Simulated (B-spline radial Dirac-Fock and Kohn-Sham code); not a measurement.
Scattering functions of Am⁶⁸⁺

System: americium as Am⁶⁸⁺, configuration 1s2 2s2 2p6 3s2 3p6 3d9.

Level of theory: Dirac-Fock densities; a radial atomic solver. f₀ is the Fourier transform of the spherical electron density, S the Waller-Hartree incoherent function, and s = sin θ/λ. The electron scattering factor follows from the Mott-Bethe formula f_e = 0.023934 Å⁻¹·(Z − f₀)/s².

```csv
s (Å⁻¹),f₀,S,f_e (Å)
0,27.000,0.000,–
0.06,26.990,0.009,452.153
0.07,26.986,0.012,332.212
0.09,26.978,0.019,200.994
0.11,26.967,0.029,134.571
0.14,26.946,0.047,83.102
0.18,26.911,0.077,50.298
0.22,26.867,0.115,33.692
0.28,26.784,0.185,20.825
0.35,26.664,0.288,13.351
0.44,26.471,0.452,8.472
0.56,26.151,0.724,5.255
0.7,25.689,1.114,3.385
0.89,24.924,1.754,2.117
1.12,23.813,2.669,1.358
1.41,22.189,3.981,0.877
1.77,19.955,5.739,0.573
2.23,17.011,7.996,0.375
2.81,13.573,10.611,0.247
3.55,10.121,13.395,0.161
4.47,7.419,16.072,0.105
5.63,5.727,18.567,0.067
7.09,4.665,20.795,0.043
```

f₀ starts at the number of electrons, 27, and has fallen to half at s ≈ 2.83 Å⁻¹. The sum of ⟨r²⟩ over the electrons is 0.3755 bohr². For an ion f_e diverges as s goes to zero, because of the net charge.

Values without a named source are computed, but for edge energies of neutral atoms, which are taken from tables.
